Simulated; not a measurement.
Consider the formal exchange of groups at the Si–C bond: `CSC(F)[SiH3]` + `CB(C)C` → `CB(C)[SiH3]` + `CSC(C)F`.

Program: an electronic-structure code. Geometries: PBE0-D4/def2-TZVP. ΔE: electronic, gas phase. CCSD(T)/CBS adds triple-zeta CCSD(T) − MP2 to the extrapolated MP2 energy (def2 sets, frozen cores). Functionals use def2-TZVPP. B3LYP here is the variant with VWN-RPA as its local correlation; programs differ in this. One conformer a species, not always the lowest.

`CSC(F)[SiH3]`:

Cartesian coordinates in Å:
```
C 1.289 -0.985 1.635
S 1.181 0.197 0.281
C -0.431 -0.163 -0.366
F -0.457 -1.352 -1.102
Si -1.000 1.291 -1.460
H 2.268 -0.853 2.095
H 1.209 -2.005 1.259
H 0.517 -0.795 2.382
H -1.128 -0.301 0.468
H -1.392 2.417 -0.576
H 0.110 1.702 -2.354
H -2.166 0.846 -2.262
```

`CB(C)C`:

Z-matrix (Å, degrees):
```
C
B 1 1.569
H 1 1.092 2 115.0
H 1 1.094 2 113.3 3 -126.8
H 1 1.101 2 106.5 3 117.9
C 2 1.568 1 119.6 3 158.5
C 2 1.568 1 120.6 3 -23.6
H 6 1.101 2 105.8 1 -93.9
H 6 1.093 2 114.1 1 150.3
H 6 1.093 2 114.6 1 22.8
H 7 1.101 2 106.3 1 -84.1
H 7 1.093 2 114.2 1 159.4
H 7 1.093 2 114.2 1 32.3
```

`CB(C)[SiH3]`:

Cartesian coordinates in Å:
```
C -0.877 -0.080 -1.392
B -0.187 -0.020 0.007
C -1.039 0.051 1.312
Si 1.842 0.008 0.090
H -0.298 0.320 -2.227
H -0.987 -1.159 -1.595
H -1.889 0.336 -1.409
H -0.609 -0.475 2.168
H -1.039 1.116 1.599
H -2.087 -0.237 1.188
H 2.311 1.391 -0.229
H 2.411 -0.357 1.419
H 2.450 -0.895 -0.931
```

`CSC(C)F`:

Cartesian coordinates in Å:
```
C 1.738 -0.315 0.428
S 0.997 -0.210 -1.207
C -0.602 0.516 -0.833
C -1.421 -0.204 0.206
F -0.462 1.839 -0.434
H 1.691 0.650 0.933
H 1.278 -1.089 1.042
H 2.786 -0.572 0.269
H -1.114 0.525 -1.801
H -0.916 -0.198 1.173
H -1.591 -1.238 -0.098
H -2.384 0.296 0.322
```

(1) Is it downhill or uphill in electronic energy at CCSD(T)/CBS, and by how much? (Best estimate.)

(2) What do these levels give: r2SCAN-D4, B3LYP-D4, B2PLYP, PBE, PBE0, HF/def2-TZVPP? (Estimate.)

Largest T1 diagnostic among the species: 0.012.

Results:

(1) The program gave: Uphill: ΔE = +35.3 kJ/mol.

(2) The calculation gave: r2SCAN-D4 35.5, B3LYP-D4 36.6, B2PLYP 38.1, PBE 32.2, PBE0 31.8, HF/def2-TZVPP 34.9 kJ/mol.

Wall-clock times of runs on species here (12 to 13 atoms): PBE0-D4/def2-TZVPP single point (4 runs), 1.4 to 3.8 s each; B3LYP-D4/def2-TZVPP single point (4 runs), 1.9 to 6 s each; r2SCAN-D4/def2-TZVPP single point (4 runs), 1.9 to 6 s each; PBE0-D4/def2-TZVP relaxation (4 runs), 8.5 to 44 s each; PBE0-D4/def2-TZVP vibrational analysis (2 runs), 69 s to 1.8 min each; CCSD(T)/def2-TZVPP single point (4 runs), 26 s to 4 min each. They ran on 4 threads of various Arm Neoverse and Intel Xeon processors. The hosts were shared, so the times are rough. The program was a development build.
